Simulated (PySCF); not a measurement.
Someone meant to run PBE0/6-31G run with PySCF on ethylene carbonate (C3H4O3), singlet, geometry from GFN2-xTB.

Here is a job for PySCF.
```python
from pyscf import gto, scf, dft

mol = gto.M(
    atom='''
O     2.02364805   -0.10196367   -0.02219553
C     0.84129222   -0.04238941   -0.00922736
O     0.02528031   -1.10906625    0.06015929
C    -1.32923011   -0.70405933    0.05664352
C    -1.25265770    0.83415051   -0.02832517
O     0.13529665    1.10097540   -0.06192051
H    -1.80468390   -1.05510197    0.97634301
H    -1.82913313   -1.15234299   -0.80606914
H    -1.71042935    1.23221471   -0.93778897
H    -1.68598012    1.32945573    0.84462318
''',
    basis='6-31g',
    verbose=4,
)

mf = dft.RKS(mol)
mf.func = 'pbe0'
mf.kernel()
mf.analyze()
```

What the program printed (banner, timings and long lists left out):

```
PySCF version 2.14.0

[INPUT] verbose = 4
[INPUT] num. atoms = 10
[INPUT] num. electrons = 46
[INPUT] charge = 0
[INPUT] spin (= nelec alpha-beta = 2S) = 0
[INPUT] symmetry False subgroup None
[INPUT] Mole.unit = angstrom
[INPUT] Symbol           X                Y                Z      unit          X                Y                Z       unit  Magmom
[...]
nuclear repulsion = 247.481581602714
number of shells = 38
number of NR pGTOs = 148
number of NR cGTOs = 62
basis = 6-31g
ecp = {}

******** <class 'pyscf.dft.rks.RKS'> ********
method = RKS
initial guess = minao
damping factor = 0
level_shift factor = 0
DIIS = <class 'pyscf.scf.diis.CDIIS'>
diis_start_cycle = 1
diis_space = 8
diis_damp = 0
SCF conv_tol = 1e-09
SCF conv_tol_grad = None
SCF max_cycles = 50
direct_scf = True
direct_scf_tol = 1e-13
XC library pyscf.dft.libxc version 7.1.2
    S. Lehtola, C. Steigemann, M. J. T. Oliveira, and M. A. L. Marques,  SoftwareX 7, 1–5 (2018)
XC functionals = LDA,VWN
    P. A. M. Dirac,  Math. Proc. Cambridge Philos. Soc. 26, 376 (1930)
    F. Bloch,  Z. Phys. 57, 545 (1929)
    S. H. Vosko, L. Wilk, and M. Nusair,  Can. J. Phys. 58, 1200 (1980)
radial grids:
    Treutler-Ahlrichs [JCP 102, 346 (1995); DOI:10.1063/1.469408] (M4) radial grids

becke partition: Becke, JCP 88, 2547 (1988); DOI:10.1063/1.454033
pruning grids: <function nwchem_prune>
grids dens level: 3
symmetrized grids: False
atomic radii adjust function: <function treutler_atomic_radii_adjust>
small_rho_cutoff = 0
<class 'pyscf.dft.rks.RKS'> does not have attributes  func
Set gradient conv threshold to 3.16228e-05
Initial guess from minao.
tot grids = 123832
init E= -340.693662516838
[...]
cycle= 1 E= -339.375514697062  delta_E= 1.32  |g|= 1.07  |ddm|= 3.35
[...]
cycle= 2 E= -338.146693355406  delta_E= 1.23  |g|= 2.61  |ddm|=  3.8
[...]
cycle= 3 E= -339.523008600043  delta_E= -1.38  |g|= 0.655  |ddm|= 3.21
[...]
cycle= 4 E= -339.608224482151  delta_E= -0.0852  |g|= 0.133  |ddm|= 0.652
[...]
cycle= 5 E= -339.610955353734  delta_E= -0.00273  |g|= 0.0486  |ddm|= 0.118
[...]
cycle= 6 E= -339.611538271399  delta_E= -0.000583  |g|= 0.0124  |ddm|= 0.0509
[...]
cycle= 7 E= -339.611571021969  delta_E= -3.28e-05  |g|= 0.00364  |ddm|= 0.0116
[...]
cycle= 8 E= -339.611574516303  delta_E= -3.49e-06  |g|= 0.000548  |ddm|= 0.00537
[...]
cycle= 9 E= -339.611574585827  delta_E= -6.95e-08  |g|= 5.59e-05  |ddm|= 0.000703
[...]
cycle= 10 E= -339.611574586485  delta_E= -6.59e-10  |g|= 1.4e-05  |ddm|= 7.29e-05
[...]
Extra cycle  E= -339.611574586234  delta_E= 2.52e-10  |g|= 3.87e-05  |ddm|= 4.74e-05
converged SCF energy = -339.611574586234
**** SCF Summaries ****
Total Energy =                        -339.611574586233587
Nuclear Repulsion Energy =             247.481581602713817
One-electron Energy =                 -956.542735022576267
Two-electron Energy =                  369.449578833628834
Two-electron Coulomb Energy =          410.340706065489542
DFT Exchange-Correlation Energy =      -40.891127231860736
HOMO-LUMO gap [eV] =                     6.613595461112083
**** MO energy ****
[...]
 ** Mulliken pop on meta-lowdin orthogonal AOs  **
 ** Mulliken pop  **
 ** Mulliken atomic charges  **
charge of    0O =     -0.35366
charge of    1C =      0.47870
charge of    2O =     -0.27709
charge of    3C =     -0.07479
charge of    4C =     -0.07479
charge of    5O =     -0.27707
charge of    6H =      0.14467
charge of    7H =      0.14468
charge of    8H =      0.14467
charge of    9H =      0.14468
Dipole moment(X, Y, Z, Debye): -5.73229,  0.28892,  0.06288
```

Q: Why isn't this the intended calculation, and what should change?

A: The functional was set on a name that is no attribute, so the default LDA ran. The run ends without an error, but with the wrong result: -339.61157 Eh against -341.88820 Eh for the correct input (2.28 Eh). Signs: functional in use LDA,VWN in place of pbe0. Mend: mf.xc.
```diff
 mf = dft.RKS(mol)
-mf.func = 'pbe0'
+mf.xc = 'pbe0'
 mf.kernel()
```
